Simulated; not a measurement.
Minus the highest occupied eigenvalue as an estimate of the ionisation energy, Ga to Ga19+. The LB94 potential has the -1/r tail that LDA and GGA lack but no energy functional. Method: non-relativistic Kohn-Sham, LB94 model potential, spin-polarised, spherical densities, point nucleus; open shells are filled with parallel spins first; computed with a radial shooting solver on a logarithmic mesh with Libxc functionals.

species,configuration,HOMO,-e(HOMO) (eV),<r> (bohr),"IE, NIST (eV)",kind
Ga,[Ar] 3d10 4s2 4p1,4p up,6.275,3.11,5.999,exp.
Ga+,[Ar] 3d10 4s2,4s,21.841,2.15,20.515,exp.
Ga2+,[Ar] 3d10 4s1,4s up,32.765,2.02,30.726,exp.
Ga3+,[Ar] 3d10,3d,64.164,0.778,63.24,exp.
Ga4+,[Ar] 3d9,3d down,87.881,0.739,86.0,semi-emp.
Ga5+,[Ar] 3d8,3d down,113.76,0.706,113,theory
Ga6+,[Ar] 3d7,3d down,141.61,0.678,141,theory
Ga7+,[Ar] 3d6,3d down,171.28,0.652,170,theory
Ga8+,[Ar] 3d5,3d up,209.27,0.624,211,theory
Ga9+,[Ar] 3d4,3d up,243.24,0.603,244,theory
Ga10+,[Ar] 3d3,3d up,278.85,0.585,280,theory
Ga11+,[Ar] 3d2,3d up,316.05,0.567,319,theory
Ga12+,[Ar] 3d1,3d up,354.76,0.551,356,theory
Ga13+,[Ar],3p,468.16,0.581,471,semi-emp.
Ga14+,[Ne] 3s2 3p5,3p down,506.45,0.572,508.8,semi-emp.
Ga15+,[Ne] 3s2 3p4,3p down,545.51,0.562,548,semi-emp.
Ga16+,[Ne] 3s2 3p3,3p up,591.47,0.555,600,semi-emp.
Ga17+,[Ne] 3s2 3p2,3p up,632.54,0.546,640,semi-emp.
Ga18+,[Ne] 3s2 3p1,3p up,674.31,0.537,677,semi-emp.
Ga19+,[Ne] 3s2,3s,758.93,0.545,766,semi-emp.

Reference values: NIST Atomic Spectra Database (exp. = measured, semi-emp. = semi-empirical, theory = theoretical value adopted there). Open shells are spherical and high-spin; term and fine-structure splittings are not resolved. For the highly charged ions the gap to NIST does not measure LB94 alone. Relativity, which these runs lack, binds the s electron of Ga19+ more strongly by about 5.1 eV (Dirac minus Schroedinger energy of a one-electron ion with the same level; inner penetration adds to it), while NIST minus -e(HOMO) is 6.773 eV. Steps in the NIST column where removal passes from j = l + 1/2 to j = l - 1/2 have no counterpart in these runs.

Timing: 20 timed runs behind this needed 0.08 to 3.5 s of wall time each (median 0.12 s), on one thread (processor not recorded).
